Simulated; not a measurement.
The numbers below are computed, except where a source is named.
Species: Pa85+. Configuration: [He] 2s2 2p2 (the NIST ground configuration).

Code: a radial shooting solver on a logarithmic mesh with Libxc functionals. Model: Dirac Kohn-Sham, BLYP, spin-unpolarised, spherical densities, point nucleus; open shells are shared between the two j in proportion to 2j + 1.

Energy parts (hartree):
| part | energy |
|---|---|
| total | -13810.3355 |
| kinetic | 18307.5485 |
| electron-nucleus | -32465.3038 |
| Hartree | 469.4916 |
| exchange-correlation | -122.0719 |

Orbitals (lengths in bohr, moments of r in powers of bohr; r(max) is where P^2 peaks; r(90%) holds 90 % of the orbital's charge):
orbital      occ.  eigenvalue (hartree)    r(max)  r(90%)      <r>  <1/r>
1s1/2           2             -4549.053  0.008260  0.0256  0.01382  120.9
2s1/2           2             -1124.984   0.04843  0.0879  0.05575  31.48
2p1/2    0.666667             -1109.402   0.03444  0.0757  0.04495  31.28
2p3/2     1.33333             -965.0913   0.04286  0.0879  0.05438  23.31
3s1/2           0             -474.5398    0.1289   0.199   0.1349  12.64
3p1/2           0             -469.0648    0.1177   0.188   0.1245  12.60
3p3/2           0             -428.0729    0.1323   0.207   0.1390  10.25
3d3/2           0             -422.6081   0.09807   0.178   0.1160  10.25
3d5/2           0             -412.7074    0.1021   0.183   0.1206  9.752

The highest occupied level is 2p3/2 at -26261 eV. The density falls to 0.001 e/bohr^3 at r = 0.24 bohr.

Timing: the calculation behind this took 0.08 s (wall time) on one thread (processor not recorded).
